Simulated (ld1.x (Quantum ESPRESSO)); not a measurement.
Pseudopotential generation for lanthanum (La): TM, PW91, scalar-relativistic.

ld1.x (Quantum ESPRESSO) 7.5 input, shortened:

```
&input
   title='La', zed=57., rel=1, dft='PW91', iswitch=3,
   config='[Xe] 4f0 5d1 6s1 6p1'
 /
 &inputp
   pseudotype=2, tm=.true., lloc=-1, rcloc=1.00,
   nlcc=.true., new_core_ps=.true., rcore=0.60
 /
4
6S  1  0   1.00   0.00  3.45  3.45  0.0
5P  2  1   6.00   0.00  1.90  1.90  0.0
5D  3  2   1.00   0.00  2.50  2.50  0.0
4F  4  3   0.00   0.00  0.85  0.85  0.0
 &test
   configts(1)='4f0 5p6 5d1 6s1 6p1'
 /
```

Occupied shells without a wave of their own: 6p. They enter only through the test configuration that unscreens the potential, and ld1.x also counts them in the model core charge.

(1) Does the generator finish with these settings?

Answers

(1) No. ld1.x (Quantum ESPRESSO) 7.5 stopped with "run_pseudo: Errors in PS-KS equation": the pseudo-atom solver did not find the valence states with the expected number of nodes, which is the usual sign of a ghost state. Before that it printed "Warning: n=3, l=1 expected 1 nodes, found 2".

The calculation behind this lasted 1.3 s of wall time on one thread (processor not recorded).
